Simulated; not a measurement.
Consider the cleavage of the Si–Si bond: `C[Si]([SiH3])(Cl)Cl` + HI → `C[Si](Cl)(Cl)I` + SiH₄.

Isolated molecules relaxed with PBE0-D4/def2-TZVP; ΔE leaves out vibrations. CBS: MP2 limit from def2 TZ/QZ plus the TZ coupled-cluster correction, frozen cores. This one scheme is used for every species. Elements past krypton have def2 core potentials. For I outer-core shells are correlated without core-valence functions, which leaves a few kJ/mol of doubt a bond.

```csv
species,SCS-MP2/def2-QZVPP energy (Eh)
`C[Si]([SiH3])(Cl)Cl`,-1539.33824
HI,-297.84757
`C[Si](Cl)(Cl)I`,-1545.78396
SiH₄,-291.43864
```

(1) Work out ΔE.

Largest T1 diagnostic among the species: 0.011.

## Answers

(1) ΔE = (-1545.78396) + (-291.43864) − (-1539.33824) − (-297.84757) = -0.03679 Eh = -23.1 kcal/mol. CCSD(T)/CBS gives -21.1 kcal/mol.

Leaving LDA and LC-ωPBE aside and taking each functional with its dispersion term where it has one, the values, not all of them listed here, spread over 3.2 kcal/mol, from BHLYP-D4 to PBE-D4. From PBE to PBE0 (25 % exact exchange), in def2-TZVPP and without D4, ΔE moves by −1.0 kcal/mol. At CCSD(T), def2-SVP lies +2.6 kcal/mol from the extrapolated value and def2-TZVPP +1.8 kcal/mol.

Wall times of runs on species here (2 to 11 atoms): PBE-D4/def2-TZVPP single point (4 runs), 0.4 to 3.2 s each; PBE0-D4/def2-TZVP vibrational analysis (4 runs), 3.6 s to 3.2 min each. They ran on 2 to 4 threads of Intel Xeon Platinum 8581C (where recorded). Some hosts were shared with other jobs. The program was a development build.
